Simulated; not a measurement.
`C[SiH](S)C#N` + `N[SiH3]` → `C[SiH](S)N[SiH3]` + `C#N`  (ligand exchange at the Si–C bond)

Computed with an electronic-structure code on PBE0-D4/def2-TZVP structures; ΔE is electronic, products minus reactants. CCSD(T)/CBS adds triple-zeta CCSD(T) − MP2 to the extrapolated MP2 energy (def2 sets, frozen cores). This one scheme is used for every species. Functionals use def2-TZVPP. B3LYP here is the variant with VWN-RPA as its local correlation; programs differ in this. Each species was taken in one conformer, which may not be the lowest.

```
             level  ΔE (kJ/mol)  difference from CCSD(T)/CBS
         r2SCAN-D4        -23.6                          4.9
            B2PLYP        -21.2                          7.3
               PBE        -14.3                         14.2
            r2SCAN        -21.6                          6.9
              PBE0        -17.5                         11.0
             B3LYP        -16.0                         12.5
     HF/def2-TZVPP        -21.2                          7.3
CCSD(T)/def2-TZVPP        -27.6                          0.9
SCS-MP2/def2-QZVPP        -26.3                          2.2
    CCSD/CBS(def2)        -28.2                          0.3
       CCSD(T)/CBS        -28.5                            0
```

Largest T1 diagnostic among the species: 0.014.

From PBE to PBE0 (25 % exact exchange), in def2-TZVPP and without D4, ΔE moves by −3.3 kJ/mol. The D4 term adds −10.9 kJ/mol with B3LYP and −6.2 kJ/mol with PBE0; it sums over pairs of atoms, weighted by their polarisabilities, and B3LYP, whose exchange is more repulsive, gets the larger term.

CCSD(T)/CBS has its own doubt, a few kJ/mol and more with outer-core shells, so smaller differences from it don't rank the levels.

Wall times of runs on species here (3 to 14 atoms): PBE0-D4/def2-TZVPP single point (4 runs), 0.3 to 2.8 s each on 2 to 4 threads, plus one NVIDIA H100 GPU for one of the runs; CCSD(T)/def2-QZVPP single point (2 runs), 3.6 to 49 s each on 2 to 4 threads. They ran on various AMD EPYC and Arm Neoverse processors (where recorded). Some hosts and some GPUs were shared, and the program was a development build.
